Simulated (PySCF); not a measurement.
C₄H₁₀N, charge -1, singlet, geometry from GFN2-xTB (a state made from the parent by changing its charge); MP2/6-31G** (PySCF).

PySCF was given this input:
```python
from pyscf import gto, scf, mp

mol = gto.Mole()
mol.atom = '''
    C     0.154408    1.181348   -0.962394
    C     0.067786    0.031551    0.151986
    C     0.560231   -1.277119   -0.633036
    C    -1.434429   -0.178067    0.438282
    N     0.711184    0.297127    1.341587
    H    -0.425936    0.940500   -1.857763
    H    -0.219907    2.112659   -0.538843
    H     1.195018    1.332534   -1.251145
    H     0.481680   -2.137543    0.030551
    H    -0.028041   -1.469941   -1.534839
    H     1.606556   -1.160558   -0.917148
    H    -1.556650   -1.005022    1.134766
    H    -1.840957    0.717309    0.904028
    H    -1.995772   -0.392996   -0.474367
    H     1.717748    0.436896    1.144629
'''
mol.basis = '6-31g**'
mol.charge = -1
mol.spin = 0
mol.verbose = 3
mol.build()

mf = scf.RHF(mol)
mf.kernel()

pt = mp.MP2(mf, frozen=5)
pt.kernel()
print('E(MP2) = %.10f' % pt.e_tot)
mf.analyze()
```

It wrote (shortened):

```
converged SCF energy = -211.653458310682
E(RMP2) = -212.419378785106  E_corr = -0.765920474423481
E(SCS-RMP2) = -212.418206594549  E_corr = -0.764748283866804
E(MP2) = -212.4193787851
**** MO energy ****
MO #1   energy= -15.1962166636494  occ= 2
MO #2   energy= -11.0413792758339  occ= 2
MO #3   energy= -11.0181945010403  occ= 2
MO #4   energy= -11.0181720958876  occ= 2
MO #5   energy= -11.0177256572152  occ= 2
MO #6   energy= -0.912389379809157 occ= 2
MO #7   energy= -0.758452985667456 occ= 2
MO #8   energy= -0.736443873554105 occ= 2
MO #9   energy= -0.731535638046317 occ= 2
MO #10  energy= -0.508499433134848 occ= 2
MO #11  energy= -0.409992377749266 occ= 2
MO #12  energy= -0.399019251473982 occ= 2
MO #13  energy= -0.396510738773582 occ= 2
MO #14  energy= -0.357297236165548 occ= 2
MO #15  energy= -0.351612031564135 occ= 2
MO #16  energy= -0.325733775405586 occ= 2
MO #17  energy= -0.289908294018239 occ= 2
MO #18  energy= -0.254768082156962 occ= 2
MO #19  energy= -0.250786972054616 occ= 2
MO #20  energy= -0.113485004874043 occ= 2
MO #21  energy= -0.0370604266304451 occ= 2
MO #22  energy= 0.390459590680668  occ= 0
MO #23  energy= 0.4508836498686    occ= 0
MO #24  energy= 0.472321258455291  occ= 0
MO #25  energy= 0.477266510430914  occ= 0
MO #26  energy= 0.482939598733005  occ= 0
MO #27  energy= 0.486741660271937  occ= 0
MO #28  energy= 0.52072638367468   occ= 0
MO #29  energy= 0.532471699233187  occ= 0
 ** Mulliken atomic charges  **
charge of    0C =     -0.30077
charge of    1C =      0.22710
charge of    2C =     -0.30077
charge of    3C =     -0.25956
charge of    4N =     -0.90288
charge of    5H =      0.03427
charge of    6H =      0.05937
charge of    7H =      0.05183
charge of    8H =      0.05937
charge of    9H =      0.03427
charge of   10H =      0.05183
charge of   11H =      0.06609
charge of   12H =      0.06609
charge of   13H =      0.03605
charge of   14H =      0.07770

WARN: System has nonzero charge -1; the dipole moment is origin-dependent.
Location of origin: [0. 0. 0.]

Dipole moment(X, Y, Z, Debye): -1.52244, -0.81630, -4.21733
```
